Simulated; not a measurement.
Input (wB97X-V/def2-TZVP):

Input:
```yaml
crystal:
  periodic: [false, false, false]
  atoms:
    - {symbol: Au, position_ang: [-0.00000000, -0.00000000, -0.39913160]}
    - {symbol: Cl, position_ang: [0.00000000, 0.00000000, 1.85478802]}
basis:
  gaussian:
    orbitals: def2-TZVP
hamiltonian:
  xc: {name: wB97X-V}
relax: {f_tol: 0.003, max_steps: 100}
```

Output:

```
Functional definition: wB97X-V
integrals: 0.03 GiB planned
624 factors; their error is unknown
integrals: 0.06 GiB planned
127 factors; integrals over basis functions are off by at most 2.5e-5 eV
mean field: 0.27 GiB planned
mean field evaluation 1: about -16213.2164 eV, gradient 1.9e1 eV
mean field evaluation 2: about -16213.5836 eV, gradient 1.6e1 eV
mean field evaluation 4: about -16213.9356 eV, gradient 9.1e-1 eV
mean field evaluation 8: about -16213.9957 eV, gradient 9.9e-2 eV
mean field evaluation 16: about -16213.9958 eV, gradient 4.4e-5 eV
mean field -16213.99579406 eV, -595.8533551906 hartree, gradient 4.4e-5 eV, S^2 0.000000; 0 other end points of the search recorded, 0 dependent functions left out
the calculation of the forces begins
reference -16213.99579233 eV, -595.8533551270 hartree; 18, 18 occupied and 59, 59 virtual orbitals, 624 factors
relax step   1: F+E_penalty+E_count = -16213.99579406 eV  Δ(F+E_penalty+E_count) = +0.000e0 eV  max|allowed force component| = 2.859e-1 eV/Å  Δτ_max = 0.0000 Å  (31 SCF iters, accepted)
these checks for a lower state are left out or cut short: starts, cluster_reference, orbital_swaps, neighbouring_geometries, increment
integrals: 0.03 GiB planned
624 factors; their error is unknown
integrals: 0.06 GiB planned
127 factors; integrals over basis functions are off by at most 2.4e-5 eV
mean field: 0.27 GiB planned
mean field -16213.99865561 eV, -595.8534603507 hartree, gradient 7.0e-5 eV, S^2 0.000000; 0 other end points of the search recorded, 0 dependent functions left out
the calculation of the forces begins
reference -16213.99865388 eV, -595.8534602872 hartree; 18, 18 occupied and 59, 59 virtual orbitals, 624 factors
relax step   2: F+E_penalty+E_count = -16213.99865561 eV  Δ(F+E_penalty+E_count) = -2.862e-3 eV  max|allowed force component| = 1.724e-2 eV/Å  Δτ_max = 0.0093 Å  (34 SCF iters, accepted)
these checks for a lower state are left out or cut short: starts, cluster_reference, orbital_swaps, neighbouring_geometries, increment
integrals: 0.03 GiB planned
624 factors; their error is unknown
integrals: 0.06 GiB planned
127 factors; integrals over basis functions are off by at most 2.4e-5 eV
mean field: 0.27 GiB planned
mean field -16213.99866549 eV, -595.8534607136 hartree, gradient 7.6e-5 eV, S^2 0.000000; 0 other end points of the search recorded, 0 dependent functions left out
the calculation of the forces begins
reference -16213.99866376 eV, -595.8534606502 hartree; 18, 18 occupied and 59, 59 virtual orbitals, 624 factors
relax step   3: F+E_penalty+E_count = -16213.99866549 eV  Δ(F+E_penalty+E_count) = -9.875e-6 eV  max|allowed force component| = 3.298e-4 eV/Å  Δτ_max = 0.0006 Å  (36 SCF iters, accepted)
integrals: 0.03 GiB planned
624 factors; their error is unknown
integrals: 0.06 GiB planned
127 factors; integrals over basis functions are off by at most 2.4e-5 eV
mean field: 0.27 GiB planned
mean field evaluation 32: about -16213.5910 eV, gradient 1.6e1 eV
mean field -16213.99866549 eV, -595.8534607136 hartree, gradient 7.6e-5 eV, S^2 0.000000; 1 other end points of the search recorded, 0 dependent functions left out
the calculation of the forces begins
reference -16213.99866376 eV, -595.8534606502 hartree; 18, 18 occupied and 59, 59 virtual orbitals, 624 factors
Total energy: -16213.99866376 eV, -595.8534606502 hartree
Atom 0 at    -0.000000     0.000000    -0.389224 Å, force    -0.000000     0.000000    -0.000330 eV/Å
Atom 1 at     0.000000    -0.000000     1.844881 Å, force    -0.000000    -0.000000     0.000330 eV/Å
Dipole moment:     0.000000     0.000000    -0.927736 e Å
```
